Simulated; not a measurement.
Reactions of H5OPSi, SMILES `OP[SiH3]`.

Calculated with an electronic-structure code (gas phase, PBE0-D4/def2-TZVP geometries, no zero-point term in ΔE). CCSD(T)/CBS is the MP2 limit (def2-TZVPP, def2-QZVPP) plus CCSD(T) − MP2 in def2-TZVPP, frozen cores. This one scheme is used for every species. DFT in def2-TZVPP. Elements past krypton have def2 core potentials. For Ga, Ge, Sb outer-core shells are correlated without core-valence functions, which leaves a few kJ/mol of doubt a bond. Scalar relativity is left out up to krypton. One conformer a species, not always the lowest. Close contacts that the SMILES don't draw, and that count in the energies: Ga···O 2.19 Å in `OP[SiH2][GaH2]`.

```json
{"reaction": "`OP[SiH3]` + `[SH][GeH]1[CH2][NH]1` → `[SiH3][GeH]1[CH2][NH]1` + `OPS`", "CCSD(T)/CBS(def2) (eV)": "?"}
{"reaction": "`OP[SiH3]` + `F[SiH](F)O[SiH2]S` → `OP([SiH3])S` + `F[SiH](F)O[SiH3]`", "CCSD(T)/CBS(def2) (eV)": "0.32"}
{"reaction": "`OP[SiH3]` + `C=NO` → `C=NP[SiH3]` + `OO`", "CCSD(T)/CBS(def2) (eV)": "1.80"}
{"reaction": "`OP[SiH3]` + `[SiH3][GeH3]` → `[SiH3]P[SiH3]` + `[OH][GeH3]`", "CCSD(T)/CBS(def2) (eV)": "-0.62"}
{"reaction": "`OP[SiH3]` + `[AlH2][NH]CS` → `O[P]([AlH2])[SiH3]` + `NCS`", "CCSD(T)/CBS(def2) (eV)": "?"}
{"reaction": "`OP[SiH3]` + `NC(F)(F)N[SiH3]` → `OP([SiH3])[SiH3]` + `NC(N)(F)F`", "CCSD(T)/CBS(def2) (eV)": "0.27"}
{"reaction": "`OP[SiH3]` + `SC[SiH2][SbH2]` → `O[PH][SbH2]` + `[SiH3][SiH2]CS`", "CCSD(T)/CBS(def2) (eV)": "0.17"}
{"reaction": "`OP[SiH3]` + `C#C[SiH2][GaH2]` → `OP[SiH2][GaH2]` + `C#C[SiH3]`", "CCSD(T)/CBS(def2) (eV)": "-0.44"}
```

(1) Fill in the missing values. (Estimate.)

Largest T1 diagnostic: 0.015, for `C=NP[SiH3]`.

Answers

(1) Computed: `OP[SiH3]` + `[SH][GeH]1[CH2][NH]1` → `[SiH3][GeH]1[CH2][NH]1` + `OPS`: -0.11 eV; `OP[SiH3]` + `[AlH2][NH]CS` → `O[P]([AlH2])[SiH3]` + `NCS`: +0.65 eV.

Wall-clock times of runs on species here (4 to 12 atoms): PBE0-D4/def2-TZVPP single point (25 runs), 0.4 to 19 s each on 2 to 4 threads; CCSD(T)/def2-TZVPP single point (25 runs), 1.1 s to 9.9 min each on 2 to 4 threads, plus one NVIDIA H100 GPU for one of the runs. They ran on various AMD EPYC, Arm Neoverse and Intel Xeon processors (where recorded). Some hosts and some GPUs were shared with other jobs. The program was a development build.
